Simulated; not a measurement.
Several starts with the same atoms were relaxed. GeHF. Multiplicity 1 throughout.

Level of theory: frozen-core CCSD(T)/def2-TZVP, restricted as run.

```csv
,start,first stationary point,final structure,point group,ΔE (kcal/mol)
A,linear,saddle of order 2 (C∞v; linear; against the end: Ge–H 1.79 against 1.60 Å; F–Ge 1.87 against 1.75 Å; sorted bond angles differing by up to 85°),"same bonds, bent, 95°",Cs,0.0
B,bent 150,minimum,"same bonds, bent, 95°",Cs,0.0
C,bent 90,minimum,"same bonds, bent, 95°",Cs,0.0
D,bent 120,minimum,"same bonds, bent, 95°",Cs,0.0
```

A symmetric start tends to keep its symmetry and may stop on a saddle point; such points were followed down their imaginary modes. ΔE is the electronic energy of the final structure above the lowest one found. Bonds are judged by distance (1.2 times the sum of covalent radii, 1.32 for bridging hydrogen, 1.5 where pieces are held stiffly; atoms across a flat four-ring of two O, N, S or halogen bridges, and doubly bridged s-block atoms, are not joined). These are local relaxations, not a global search.
The log notes that the restricted HF determinant, a minimum among restricted ones, is lowered by spin polarisation, as is common in HF with low-lying triplets, stretched bonds or diradicals.
